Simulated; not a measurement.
Program: an electronic-structure code.

Input file:

```yaml
crystal:
  periodic: [false, false, false]
  atoms:
    - { symbol: Zr, position_ang: [-0.583164, -0.588007, 0.130539] }
    - { symbol: O, position_ang: [-0.990297, -0.708914, 2.017788] }
    - { symbol: H, position_ang: [-1.167588, -0.748333, 2.938661] }
    - { symbol: O, position_ang: [1.291971, -0.140841, -0.098762] }
    - { symbol: H, position_ang: [2.211783, -0.061773, -0.268888] }
    - { symbol: O, position_ang: [-1.673844, 0.786839, -0.684556] }
    - { symbol: H, position_ang: [-2.203031, 1.449871, -1.085936] }
    - { symbol: O, position_ang: [-0.947661, -2.288957, -0.716086] }
    - { symbol: H, position_ang: [-1.155288, -3.114626, -1.110971] }
    - { symbol: Si, position_ang: [2.163828, 2.990815, 1.330989] }
    - { symbol: H, position_ang: [3.301519, 2.043265, 1.269642] }
    - { symbol: H, position_ang: [1.679471, 3.284092, -0.036379] }
    - { symbol: H, position_ang: [2.627819, 4.251485, 1.960834] }
    - { symbol: H, position_ang: [1.070281, 2.417684, 2.146424] }
basis:
  gaussian: { orbitals: def2-SVP }
hamiltonian:
  xc: hf
neb:
  order_check: false
  images: 7
  f_tol: 0.05
  max_iterations: 8
  final_atoms:
    - { symbol: Zr, position_ang: [0.12256055, 0.1991393, -0.0711302] }
    - { symbol: O, position_ang: [0.94018165, -0.56112994, 2.07544807] }
    - { symbol: H, position_ang: [0.17976695, -0.88186346, 2.54740003] }
    - { symbol: O, position_ang: [1.57016224, -0.80768611, -0.85781266] }
    - { symbol: H, position_ang: [2.18400142, -1.38350375, -1.27401705] }
    - { symbol: O, position_ang: [-0.80379211, 1.00201897, -1.55146634] }
    - { symbol: H, position_ang: [-1.16049949, 1.44532932, -2.2982723] }
    - { symbol: O, position_ang: [-1.37687529, -0.68673828, 0.88488649] }
    - { symbol: H, position_ang: [-2.28285616, -0.8745126, 0.70462944] }
    - { symbol: Si, position_ang: [1.0463215, 2.66423832, 1.04504164] }
    - { symbol: H, position_ang: [1.944736, 2.45694204, 2.23533413] }
    - { symbol: H, position_ang: [1.83225124, 3.53360611, 0.11740328] }
    - { symbol: H, position_ang: [-0.05849633, 3.53152443, 1.56750367] }
  initial_path: idpp
```

Launched with:

```bash
$ dft run input.yaml --threads 4 --pin off --max-ram 5120MiB --backend cpu --events-out ev --progress --plain --runs-dir out
```

Task: What does the program answer?

Result: The program refused the input.

```
Error: invalid value for `neb.final_atoms`: lists 13 atoms but crystal.atoms has 14 — the final endpoint must contain the same atoms in the same order
```

Time and hardware: the run behind this (14 atoms in its input) lasted 0.03 s of wall time on 4 threads of Intel Xeon Platinum 8259CL (Skylake/Cascade Lake). The host was shared, and the program was a development build.
